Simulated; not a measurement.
All-electron atom: S IV in [Ne] 3s2 3p1 (the NIST ground configuration). Method: non-relativistic Kohn-Sham, TPSS, spin-polarised, spherical densities, point nucleus; open shells are filled with parallel spins first; meta-GGA in the generalised Kohn-Sham scheme; computed with a radial shooting solver on a logarithmic mesh with Libxc functionals.

Unscreened Slater integrals over Kohn-Sham orbitals (cm^-1). They are taken over the spin-up orbitals.

integral    value
F0(3p,3p)  119210
F2(3p,3p)   61387
F0(3p,3s)  124050
G1(3p,3s)   83527
F0(3p,2p)  160510
F2(3p,2p)   29389
G0(3p,2p)   12069
G2(3p,2p)   12073
F0(3p,2s)  158470
G1(3p,2s)  9302.7
F0(3s,3s)  129600
F0(3s,2p)  170820
G1(3s,2p)   13423
F0(3s,2s)  169230
G0(3s,2s)   10713
F0(2p,2p)  456320
F2(2p,2p)  211350
F0(2p,2s)  431630
G1(2p,2s)  255770
F0(2s,2s)  415350

Derived for the open shells (J is the average intra-shell exchange parameter used in DFT+U). 3p: J = F2/5 = 12280 cm^-1.

The calculation behind this took 0.11 s of wall time on one thread (processor not recorded).
